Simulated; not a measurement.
Values are calculated unless marked as measured or tabulated.
Rb13+, configuration [Ne] 3s2 3p5 3d7 (not the ground configuration).

Code: a radial shooting solver on a logarithmic mesh with Libxc functionals. Model: non-relativistic Kohn-Sham, PBE, spin-polarised, spherical densities, point nucleus; open shells are filled with parallel spins first (spin-orbit coupling, left out, can overturn this in heavy ions); relativity is left out, which matters for an element this heavy.

Energy parts (hartree):
total: -2861.63175
kinetic: 2860.51579
electron-nucleus: -6520.50917
Hartree: 886.25592
exchange-correlation: -87.89429

Orbitals (lengths in bohr, moments of r in powers of bohr):
orbital  occ.  eigenvalue (hartree)  <1/r>
1s up       1             -555.2351  36.49
1s down     1             -555.1979  36.50
2s up       1             -84.59824  8.146
2s down     1             -84.40342  8.157
2p up       3             -78.07576  8.128
2p down     3             -77.91313  8.137
3s up       1             -22.39713  2.882
3s down     1             -22.07688  2.866
3p up       3             -20.03784  2.800
3p down     2             -19.71207  2.783
3d up       5             -15.87191  2.637
3d down     2             -15.52961  2.623

The highest occupied level is 3d down at -422.58 eV. The spin density at the nucleus is -1.835 e/bohr^3 (1s -1.425, 2s -4.190, 3s 3.780). The density falls to 0.001 e/bohr^3 at r = 1.48 bohr. Summed over all electrons, <r^2> = 3.988 bohr^2, which gives a Langevin (diamagnetic) susceptibility term of -3.16 x 10^-6 cm^3/mol. Virial ratio -V/T = 2.00039. Spin moment in Bohr magnetons: 4.

The calculation behind this took 0.15 s of wall time on one thread (processor not recorded).
